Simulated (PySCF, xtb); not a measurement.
Al2(mu-F)2(H)4 (Al2F2H4), SMILES [F][AlH2].[AlH2][F] (of the two monomers; the molecule is their bridged dimer), neutral, multiplicity 1.

Harmonic wavenumbers (cm⁻¹) from GFN2-xTB run with xtb at its own minimum, in rising order: 77, 240, 261, 301, 345, 371, 378, 455, 464, 487, 545, 671, 727, 778, 1857, 1858, 1867, 1885.

### Question
What does r2SCAN-D4/def2-SVP run with PySCF 2.14.0 give at its own minimum? (An estimate is asked for; the answer gives what the named calculation found.)

### Answer
121, 364, 411, 426, 450, 488, 498, 573, 593, 593, 665, 741, 752, 789, 1978, 1988, 1996, 2000. Paired by order, the mean absolute difference is 103 cm⁻¹ and the zero-point energies are 19.4 and 22.1 kcal/mol.
